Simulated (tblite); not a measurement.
Species: C₅H₁₂BNO.
Cartesian coordinates in Å at the GFN2-xTB level; atoms count from 1:
```xyz
20
C5H12BNO angstrom
C     -2.271    1.421   -0.696
C     -2.532   -0.087   -0.746
C     -1.615   -0.800    0.096
N     -0.896   -1.371    0.788
B      0.526   -1.766    1.345
O      1.437   -1.216    0.386
C      1.695    0.152    0.406
C      2.898    0.464   -0.479
H     -1.275    1.649   -1.068
H     -2.352    1.790    0.324
H     -3.000    1.940   -1.314
H     -3.551   -0.307   -0.411
H     -2.419   -0.460   -1.768
H      0.542   -2.948    1.313
H      0.526   -1.264    2.432
H      0.815    0.715    0.034
H      1.887    0.498    1.435
H      3.118    1.529   -0.457
H      3.764   -0.088   -0.123
H      2.697    0.161   -1.503
```

Level: GFN2-xTB in tblite, geometry and Hessian alike; calculated harmonic values, unscaled, isolated species. Against measured fundamentals such values can be off by several per cent, at times by over 20. Modes of hydrogen on boron can be 10 to 20 % off. One conformer, not necessarily the lowest. The optimisation stopped once no atom felt more than 0.01 eV/Å.

Lowest wavenumbers of the output (negative numbers stand for imaginary wavenumbers):
```
mode    cm-1
  1     -23.1
  2      35.6
  3      48.4
  4      92.1
  5     120.3
  6     191.6
  7     201.8
  8     227.0
```

Q: Is this structure a minimum?

A: Not by this Hessian. 1 mode is imaginary beyond 20i (23i cm⁻¹), so at this level the point lies at or near a first-order saddle. The curvature is small, so loose convergence or finite differences may be the whole cause.

Q: Which atoms move in the imaginary mode?

A: 23i: C1 (methyl carbon) 24 %, C2 (chain CH2 carbon) 13 %. These are shares of the mass-weighted motion.

Q: What is the remedy?

A: Step along that mode in both directions, optimise again with tighter thresholds and repeat the frequencies. The zero-point energy of this point (103.1 kcal/mol) counts the 53 real modes alone, and thermal corrections from it aren't those of a minimum.

The GFN2-xTB harmonic vibrations run behind this (20 atoms in its input) took 0.49 s of wall time on one thread of Arm Neoverse V2, with a peak memory of 0.18 GiB. The host was shared with other jobs, which can slow a run.
